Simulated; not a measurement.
All-electron atom: Po XXI in [Kr] 4d10 4f14 5s2 5p2.

All-electron calculation, scalar-relativistic Kohn-Sham, SCAN, spin-polarised, spherical densities, finite nucleus; open shells are filled with parallel spins first (spin-orbit coupling, left out, can overturn this in heavy ions); meta-GGA in the generalised Kohn-Sham scheme; Fermi nuclear charge, rms radius 5.5628 fm. Program: a radial shooting solver on a logarithmic mesh with Libxc functionals.

Energy parts (hartree):
part                       energy
total                 -22039.3830
kinetic                25089.4313
electron-nucleus      -54037.3387
Hartree                 7295.2685
exchange-correlation    -386.7441

Orbitals (lengths in bohr, moments of r in powers of bohr; r(max) is where P^2 peaks):
orbital	occ.	eigenvalue (hartree)	<r>	<r^4>	r(max)
1s up	1	-3447.011	0.01554	3.138e-07	0.009479
1s down	1	-3446.994	0.01554	3.138e-07	0.009479
2s up	1	-637.5150	0.06535	0.00004472	0.05520
2s down	1	-637.5040	0.06534	0.00004472	0.05520
2p up	3	-546.3911	0.05965	0.00003774	0.04621
2p down	3	-546.3741	0.05965	0.00003774	0.04621
3s up	1	-168.0152	0.1685	0.001590	0.1556
3s down	1	-168.0030	0.1685	0.001590	0.1556
3p up	3	-141.9283	0.1708	0.001797	0.1562
3p down	3	-141.9134	0.1708	0.001796	0.1562
3d up	5	-116.0819	0.1550	0.001382	0.1275
3d down	5	-116.0645	0.1550	0.001382	0.1276
4s up	1	-52.00331	0.3684	0.03348	0.3489
4s down	1	-51.98515	0.3685	0.03349	0.3491
4p up	3	-43.37540	0.3924	0.04457	0.3684
4p down	3	-43.35954	0.3924	0.04446	0.3686
4d up	5	-33.60045	0.4092	0.05720	0.3729
4d down	5	-33.57440	0.4088	0.05679	0.3731
4f up	7	-22.90157	0.4147	0.07273	0.3312
4f down	7	-22.85916	0.4133	0.07131	0.3311
5s up	1	-21.67554	0.7490	0.5295	0.7232
5s down	1	-21.47826	0.7471	0.5254	0.7218
5p up	2	-18.81210	0.8127	0.7403	0.7875

The highest occupied level is 5p up at -511.90 eV. The spin density at the nucleus is -5.96 e/bohr^3 (1s -5.70, 2s 2.53, 3s 12.87, 4s 25.03, 5s -40.69). For comparison, the ionisation energy in NIST's Atomic Spectra Database is 560 eV (theoretical). In exact Kohn-Sham theory the highest level is minus the ionisation energy; the functional's error, spin-orbit coupling or QED terms that a run lacks, the filling of open shells and the uncertainty of a tabulated value can all part the two. The density falls to 0.001 e/bohr^3 at r = 1.70 bohr.

Empty levels of this run are not shown, since the potential may be unsettled where no density lies.

The run behind this needed 0.26 s (wall time) on one thread (processor not recorded).
